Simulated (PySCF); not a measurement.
Someone meant to run CASSCF(4,3)/STO-3G run with PySCF on C₂H₇ClGeO₃, singlet, at a GFN2-xTB geometry.

The PySCF input:
```python
from pyscf import gto, scf, mcscf
import numpy

mol = gto.Mole()
mol.atom = '''
    C    -1.803656   -1.948256    0.288892
    O    -0.952140   -1.019574    0.937061
    Ge    0.052977    0.207029    0.157402
    O     0.674515    1.122727    1.483847
    Cl   -1.033235    1.348396   -1.199672
    O     1.379497   -0.421696   -0.788482
    C     2.547437   -1.045532   -0.272720
    H    -2.555485   -1.440319   -0.317765
    H    -2.296509   -2.512594    1.081385
    H    -1.237596   -2.631761   -0.346281
    H     0.119853    1.167055    2.262161
    H     3.051808   -0.403533    0.450234
    H     3.200325   -1.215333   -1.129422
    H     2.309673   -2.000096    0.200793
'''
mol.basis = 'sto-3g'
mol.charge = 0
mol.spin = 0
mol.verbose = 3
mol.build()

mf = scf.RHF(mol)
mf.kernel()
mc = mcscf.CASSCF(mf, 3, 5)
mc.fix_spin_(ss=0.0)
mc.kernel()
occ = numpy.linalg.eigvalsh(mc.fcisolver.make_rdm1(mc.ci, mc.ncas, mc.nelecas))[::-1]
ss = mc.fcisolver.spin_square(mc.ci, mc.ncas, mc.nelecas)[0]
print('natural occupations', occ.round(4), ' <S^2>', round(ss, 4))
```

The log (banner, timings and long lists left out):

```
converged SCF energy = -2806.85959623983
Traceback (most recent call last):
  File "input.py", line 31, in <module>
  File "site-packages/pyscf/mcscf/mc1step.py", line 870, in kernel
  File "site-packages/pyscf/mcscf/casci.py", line 875, in check_sanity
  File "site-packages/pyscf/mcscf/casci.py", line 825, in ncore
AssertionError
```

Task: Find the mistake and give the fix.

Result: The active electrons leave an odd number for the core. The run stops with an error: `AssertionError`. Mend: 4 active electrons.
```diff
 mf.kernel()
-mc = mcscf.CASSCF(mf, 3, 5)
+mc = mcscf.CASSCF(mf, 3, 4)
 mc.fix_spin_(ss=0.0)
```
The mended run converges to -2806.87491 Eh.
